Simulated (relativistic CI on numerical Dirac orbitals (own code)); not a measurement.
Energy levels of Pa6+

Computed by Dirac-Coulomb-Breit CI, separate exchange-only KLI orbitals for each configuration, model QED (radiative potential, 1s self-energy scaled to tabulated hydrogen-like ionisation energies), unscaled Slater integrals (own radial code, finite nucleus).

Configurations in the expansion (outside the closed core [Xe] 4f14 5d10): 6s2 6p5, 6s 6p6, 6s2 6p4 6d, 6s2 6p4 5f, 6s2 6p4 6f, 6s 6p5 6d, 6s2 6p3 5f 6d, 6s2 6p4 7s, 6s2 6p4 6g, 6s2 6p4 7p, 6s 6p5 5f, 6s 6p4 5f2, 6s 6p5 6f. Double excitations out of closed p, d and f shells are left out; levels of such configurations are missing from the list, as are those of other unlisted configurations, and high levels can miss mixing partners.

The lowest level is 6s2 6p5 2P°_3/2, with 98 % of that term; Hund's rules for 6s2 6p5 give 2P° with J = 3/2, in agreement.

```csv
No.,Configuration,Term,J,E (cm⁻¹),%,Landé g,jj configuration (%)
1,6s2 6p5,2P°,3/2,0.0,98,1.334,6p3/2^3 (98)
2,6s2 6p5,2P°,1/2,79588.6,90,0.651,6p1/2 6p3/2^4 (90)
3,6s2 6p4 5f,4F°,5/2,110084.4,50,1.013,6p3/2^2 5f5/2 (98)
4,6s2 6p4 5f,4F°,7/2,112024.2,60,1.175,6p3/2^2 5f5/2 (71)
5,6s2 6p4 5f,2D°,3/2,113588.6,39,0.779,6p3/2^2 5f5/2 (92)
6,6s2 6p4 5f,4F°,9/2,116365.6,49,1.229,6p3/2^2 5f7/2 (61)
7,6s2 6p4 5f,2G°,9/2,121087.0,56,1.080,6p3/2^2 5f5/2 (64)
8,6s2 6p4 5f,4D°,1/2,121763.4,67,0.215,6p3/2^2 5f5/2 (93)
9,6s2 6p4 5f,4G°,11/2,122282.7,71,1.219,6p3/2^2 5f7/2 (100)
10,6s2 6p4 5f,2D°,3/2,129005.8,35,1.099,6p3/2^2 5f7/2 (92)
11,6s2 6p4 5f,2F°,5/2,129617.6,46,1.074,6p3/2^2 5f7/2 (65)
12,6s2 6p4 5f,2F°,7/2,134506.9,52,1.083,6p3/2^2 5f7/2 (73)
13,6s2 6p4 5f,2F°,5/2,143406.2,41,0.868,6p3/2^2 5f5/2 (64)
14,6s2 6p4 5f,2F°,7/2,145638.8,50,1.154,6p3/2^2 5f7/2 (95)
15,6s2 6p4 5f,4F°,3/2,184596.1,66,0.567,6p1/2 6p3/2^3 5f5/2 (97)
16,6s2 6p4 6d,4D,3/2,189033.7,41,1.185,6p3/2^2 6d3/2 (96)
17,6s2 6p4 6d,4D,5/2,190276.1,52,1.269,6p3/2^2 6d3/2 (82)
18,6s2 6p4 6d,4P,1/2,191142.3,38,1.509,6p3/2^2 6d3/2 (87)
19,6s2 6p4 5f,4F°,5/2,193684.6,33,1.005,6p1/2 6p3/2^3 5f5/2 (71)
20,6s2 6p4 6d,4D,7/2,194477.6,40,1.268,6p3/2^2 6d3/2 (57)
21,6s2 6p4 5f,4G°,9/2,195703.5,45,1.216,6p1/2 6p3/2^3 5f7/2 (97)
22,6s2 6p4 5f,4G°,7/2,199350.5,52,1.029,6p1/2 6p3/2^3 5f5/2 (97)
23,6s2 6p4 6d,2P,1/2,199795.3,39,1.395,6p3/2^2 6d5/2 (76)
24,6s2 6p4 6d,4F,9/2,201096.3,70,1.271,6p3/2^2 6d5/2 (97)
25,6s2 6p4 6d,2F,7/2,201263.7,55,1.134,6p3/2^2 6d5/2 (57)
26,6s2 6p4 5f,2H°,9/2,201329.5,64,0.990,6p1/2 6p3/2^3 5f5/2 (99)
27,6s2 6p4 5f,2P°,1/2,204914.4,67,0.461,6p1/2 6p3/2^3 5f5/2 (98)
28,6s2 6p4 5f,2D°,5/2,204964.4,60,1.166,6p1/2 6p3/2^3 5f7/2 (91)
29,6s2 6p4 5f,2P°,3/2,205335.7,55,1.223,6p1/2 6p3/2^3 5f5/2 (55)
30,6s2 6p4 5f,2G°,7/2,205986.9,46,1.139,6p1/2 6p3/2^3 5f7/2 (97)
```

Energies count from the lowest computed level; ° marks odd parity. Filled j subshells are mostly left out of the jj labels.

The mean weight of the leading LS term, summed over parents, in these 30 levels is 54 %, and that of the leading jj configuration (from the same eigenvectors) 84 %, so jj coupling describes them better and the LS labels are nominal.

At this charge configurations can still be misplaced by up to about 7 % of their energy. Levels and lines within the n = 5 or 6 shells can be off by up to 10 % or somewhat more, and those that change n by about 2 %, since core polarisation is missing. Levels that differ in their count of f electrons can be misplaced by several ten thousand cm⁻¹, since the correlation energy of f electrons is missing or only estimated; rates across such gaps can be off by orders of magnitude.

LS names give the leading component of a level, which can be under half, so a name can repeat, a term be missing and a line seem to break the LS rules.

Timing: the run behind this needed 2.6 s on one thread of Arm Neoverse N1. The host was shared with other jobs, which can slow a run.
